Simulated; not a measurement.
Breaking the B1–Cl4 bond in BClH2 (SMILES BCl) (multiplicity 1 held, fragments rigid). Energies count from the point at 1.742 Å.
Geometry at that point (charge 0, multiplicity 1):
```xyz
4

B     -0.01675    -0.39901    -1.11834
H     -1.06560    -0.49000    -1.66306
H      1.01635    -0.68324    -1.62530
Cl     0.00782     0.18637     0.52236
```

Restricted levels (R-, RO-) in cc, def2 and unpolarised 6-31G sets keep to the state of the molecule at rest. Unrestricted levels (U-) break spin symmetry where that is lower. Active spaces are followed from a long bond inwards. Of the coupled-cluster curves, these end over 12 kcal/mol above U-CCSD(T), on another limit or by the restricted method's failure: R-CCSD/cc-pV(D+d)Z. Curves can end on different states.

Cores are frozen in the correlated methods.

The values were computed with an electronic-structure code. Each number belongs to the level named beside it.

Energies in eV.

```csv
R (Å),R-CCSD/cc-pV(D+d)Z,U-CCSD/cc-pV(D+d)Z,R-CCSD(T)/cc-pV(D+d)Z,R-CCSDT(Q)/cc-pV(D+d)Z,"FIC-MRCISD+Q on CASSCF(6,4)/cc-pV(D+d)Z"
1.394,3.05,3.05,3.05,3.06,3.06
1.568,0.58,0.58,0.58,0.58,0.59
1.742,0.00,0.00,0.00,0.00,0.00
1.916,0.27,0.27,0.26,0.26,0.26
2.091,0.88,0.88,0.87,0.86,0.86
2.352,1.95,1.95,1.93,1.91,1.90
2.613,2.96,2.96,2.91,2.88,2.87
3.049,4.28,4.28,4.13,4.09,4.08
3.484,5.15,4.90,4.74,4.76,4.77
4.007,5.71,5.09,4.44,5.00,5.09
4.704,5.98,5.14,2.62,4.94,5.18
5.575,6.05,5.15,0.86,4.88,5.20
```

Doubts at one or more of the structures used: a restricted determinant that unrestricted orbitals would lower (R-CCSD/cc-pV(D+d)Z, R-CCSD(T)/cc-pV(D+d)Z, R-CCSDT(Q)/cc-pV(D+d)Z); other coupled-cluster roots lie near (R-CCSD/cc-pV(D+d)Z, R-CCSD(T)/cc-pV(D+d)Z, R-CCSDT(Q)/cc-pV(D+d)Z); T1 above 0.05 (R-CCSD/cc-pV(D+d)Z, U-CCSD/cc-pV(D+d)Z, R-CCSD(T)/cc-pV(D+d)Z, R-CCSDT(Q)/cc-pV(D+d)Z); a spin-contaminated determinant (U-CCSD/cc-pV(D+d)Z); active orbitals that take no part (FIC-MRCISD+Q on CASSCF(6,4)/cc-pV(D+d)Z).
